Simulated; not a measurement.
Problem. These are the eigenvalues of the occupied orbitals of an atom or ion with whole-number occupations (eV). Method: Dirac Kohn-Sham, PBE, spin-unpolarised, spherical densities, finite nucleus; Fermi nuclear charge, rms radius of each element as measured or else 0.836 A^(1/3) + 0.57 fm; computed with a radial shooting solver on a logarithmic mesh with Libxc functionals.

1s1/2: -101522.5
2s1/2: -18898.95
2p1/2: -18218.25
2p3/2: -15308.95
3s1/2: -4969.561
3p1/2: -4658.273
3p3/2: -3997.232
3d3/2: -3490.444
3d5/2: -3352.504
4s1/2: -1505.810
4p1/2: -1367.327
4p3/2: -1198.803
4d3/2: -974.1242
4d5/2: -942.5276
4f5/2: -648.3905
4f7/2: -640.4874
5s1/2: -597.1353
5p1/2: -542.8181
5p3/2: -499.2073

Which element is it, and in what charge state? The configuration may be excited. Open shells, if any, fill j = l - 1/2 first.

Solution. Z = 87, francium, charge +19: Fr19+ in [Xe] 4f14. The list shows which subshells hold electrons but not how many an open one holds; the 1s level, -3730.9 hartree, gives Z - s = 86.4 by -(Z - s)^2/2, which with screening and relativity narrows Z to a few neighbours, and the depths of the outer levels then fix element, charge and occupations together.

Timing: the calculation behind this took 0.14 s on one thread (processor not recorded).
